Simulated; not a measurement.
A geometry optimisation was started from the structure below. C2H6Al2 (intended: SMILES C=[C]([AlH2])[AlH2]), all coordinates scaled by 1.20.

```xyz
10

C      0.1146    -1.6911    -0.9024
C      0.0190    -0.2803    -0.1496
Al     1.9577     1.0088     0.2862
Al    -2.0659     0.5871     0.5654
H     -0.9557    -2.3950    -1.1388
H      1.2647    -2.1623    -1.2929
H      1.8021     2.6916     1.1893
H      3.6767     0.3665    -0.2651
H     -3.6741    -0.4040     0.2450
H     -2.1390     2.2786     1.4628
```
Charge 0, spin multiplicity 1.

Calculation: B3LYP (VWN5)/def2-TZVP, restricted as run.

After 12 energy evaluations the energy has fallen by 135.7 kcal/mol and the intended bonds are there. Against the start: Newly counted as bonds: C1–H5 (1.30 → 1.09 Å), C1–H6 (1.30 → 1.09 Å), C2–Al3 (2.37 → 1.95 Å), C2–Al4 (2.37 → 1.95 Å), Al3–H7 (1.92 → 1.58 Å), Al3–H8 (1.92 → 1.59 Å), Al4–H9 (1.92 → 1.59 Å), Al4–H10 (1.92 → 1.58 Å). The end point (C2v): minimum.

Final geometry:
Distances (Å): C1–C2 1.351, C1–H5 1.093, C1–H6 1.093, C2–Al3 1.950, C2–Al4 1.950, Al3–H7 1.584, Al3–H8 1.587, Al4–H9 1.587, Al4–H10 1.584; angles (°): C2–C1–H5 123.3, C2–C1–H6 123.3, H5–C1–H6 113.4, C1–C2–Al3 115.7, C1–C2–Al4 115.7, Al3–C2–Al4 128.6, C2–Al3–H7 121.8, C2–Al3–H8 117.9, H7–Al3–H8 120.3, C2–Al4–H9 117.9, C2–Al4–H10 121.8, H9–Al4–H10 120.3.

The multiplicity was held at 1; other spin states were not compared, and one may lie lower. Bonds are judged by distance (1.2 times the sum of covalent radii, 1.32 for bridging hydrogen, 1.5 where pieces are held stiffly; atoms across a flat four-ring of two O, N, S or halogen bridges, and doubly bridged s-block atoms, are not joined).
